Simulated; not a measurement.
Rg, 111 electrons, occupied as [Rn] 5f14 6d9.75 7s1.25 (fractional occupations, a model configuration). Calculated with a radial shooting solver on a logarithmic mesh with Libxc functionals: scalar-relativistic Kohn-Sham, LDA (Slater exchange, VWN5 correlation), spin-unpolarised, spherical densities, finite nucleus; Fermi nuclear charge, rms radius 6.05 fm (estimated from 0.836 A^(1/3) + 0.57 fm).

Normalised radial functions P(r) = r R(r), r in bohr:

```
   r/bohr * 5p, o 6s, + 5f (the largest magnitude, 1.66, reaches the edge; | marks zero, & curves that meet)
0.0007464                             & o
0.0008759                             & o
 0.001036                             & o
 0.001226                             &  o
  0.00145                             &  o
 0.001715                             &  o
 0.002029                             +* o
 0.002381                             +* o
 0.002817                             +* o
 0.003332                             +* o
 0.003941                             + *o
 0.004662                             + *o
 0.005515                             +  &
 0.006472                             + o*
 0.007656                             + o *
 0.009057                             +o   *
  0.01071                             &     *
  0.01267                            o+      *
  0.01499                           o +      *
  0.01774                          o  +       *
  0.02081                         o   +        *
  0.02462                         o   +       *
  0.02912                         o   +       *
  0.03445                          o  |+    *
  0.04075                           o |+ *
  0.04821                            *|&
  0.05657                        *    | +o
  0.06692                    *        |  + o
  0.07917                  *          |    +o
  0.09365                  *          |    o +
   0.1108                      *      | o      +
    0.131                          o  *          +
   0.1538                      o      |       *   +
   0.1819                     o       |           + *
   0.2152                       o     |         +     *
   0.2546                             o     +    *
   0.3011                             |&     o
   0.3562                 *     +     |          o
    0.418       *        +            |          o
   0.4945  *        +                 |    o
    0.585    *   +               o    |
    0.692        + *   o              |
   0.8186         o +     *           |
   0.9683         o     +       *     |
    1.145             o     +       * |
    1.344                  o    +    *|
     1.59                       o +   *
    1.881                          o+ *
    2.225                            &*
    2.632                             &
    3.114                             &
    3.654                             &
    4.322                             &
    5.113                             &
    6.048                             &
    7.155                             &
    8.464                             &
    9.932                             &
    11.75                             &
     13.9                             &
    16.44                             &
```

5p: eigenvalue -467.60 eV, 3 radial nodes at r = 0.0461, 0.132, 0.304 bohr, <r> = 0.533 bohr, 90 % of the charge inside 0.754 bohr. 6s: eigenvalue -126.74 eV, 5 radial nodes at r = 0.0104, 0.0455, 0.119, 0.258, 0.536 bohr, <r> = 0.950 bohr, 90 % of the charge inside 1.34 bohr. 5f: eigenvalue -63.705 eV, 1 radial node at r = 0.305 bohr, <r> = 0.730 bohr, 90 % of the charge inside 1.10 bohr.

The run behind this took 0.25 s (wall time) on one thread (processor not recorded).
